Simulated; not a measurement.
System: SiNH$_{2}$F$_{3}$, charge 0, singlet. SiNH2F3 (SMILES N[Si](F)(F)F).
B3LYP-D3(BJ)/def2-TZVP minimum from the program:
```xyz
7

N      1.6372    -0.3018    -0.0915
Si    -0.0080     0.0012     0.0017
F     -0.7847    -0.9876    -0.9551
F     -0.2959     1.4991    -0.4104
F     -0.6624    -0.1835     1.4325
H      2.0113    -1.2324    -0.1698
H      2.3276     0.3766     0.1825
```

Atomisation energy term by term, kcal/mol (programs: the program). Open shells are spin-unrestricted; no spin-orbit coupling. Cores are frozen in correlated methods. Rows without X2C or -DK are non-relativistic. CBS(X,Y): correlation extrapolated as X^-3, Hartree-Fock from the larger set. A bracket is a step between two methods taken in the basis named. '+ core + X2C': CCSD(T) terms for core correlation (cc-pwCVTZ, 1s frozen past Ne) and scalar relativity (cc-pVTZ-DK). For partners of very few electrons the exact lower level stands in for a higher one.

```tsv
term	basis	kcal/mol
Hartree-Fock	cc-pV(Q+d)Z	515.72
CCSD correlation	CBS(cc-pV(T+d)Z,cc-pV(Q+d)Z)	186.60
(T)	CBS(cc-pV(T+d)Z,cc-pV(Q+d)Z)	12.64
CCSDT(Q) - CCSD(T)	cc-pV(D+d)Z	0.82
core correlation	cc-pwCVTZ	0.98
scalar relativity	X2C, cc-pVTZ-DK	-1.90
minus zero-point energy	B3LYP-D3(BJ)/def2-TZVP, harmonic	-22.07
sum: D0		692.8
```
